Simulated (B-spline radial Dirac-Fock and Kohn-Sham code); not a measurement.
## Np²⁺: photoemission with 315 eV photons

System: Np²⁺, [Rn] 5f5.

The computed values come from a radial atomic solver: Dirac-Hartree-Slater photoionisation with all multipoles and Dirac-Fock thresholds. The asymmetry parameter β is from the dipole term alone. Kinetic energies are from the vacuum level. Open shells are spread statistically over j, without multiplet splitting.

The last column is dσ/dΩ = σ/(4π) · [1 − (β/2) P₂(cos θ)] at θ = 0° from the beam of unpolarised light.

```csv
subshell,electrons,binding (eV),kinetic (eV),σ (kb),β,dσ/dΩ (kb/sr)
O2 (5p1/2),2,289.5,25.54,99.3,1.31,2.73
O3 (5p3/2),4,231.5,83.53,?,?,?
O4 (5d3/2),4,128.2,186.8,85.8,-0.58,8.79
O5 (5d5/2),6,119.5,195.5,146,-0.65,15.3
O6 (5f5/2),2.14,17.76,297.2,45.4,-0.22,4.02
O7 (5f7/2),2.86,16.92,298.1,63.7,-0.14,5.43
P1 (6s),2,67.98,247.0,18.9,1.02,0.739
P2 (6p1/2),2,46.39,268.6,13.8,0.01,1.09
P3 (6p3/2),4,36.75,278.3,43.0,0.12,3.22
```

Problem. What are σ and β for O3 (5p3/2)?

Solution. σ = 224 kb, the largest of all subshells and 30 % of the total, and β = -0.51, which gives dσ/dΩ = 22.4 kb/sr.

Run: 9.9 s of CPU time on 1 thread of Intel(R) Xeon(R) Platinum 8559C (shared host), peak memory 0.54 GiB.
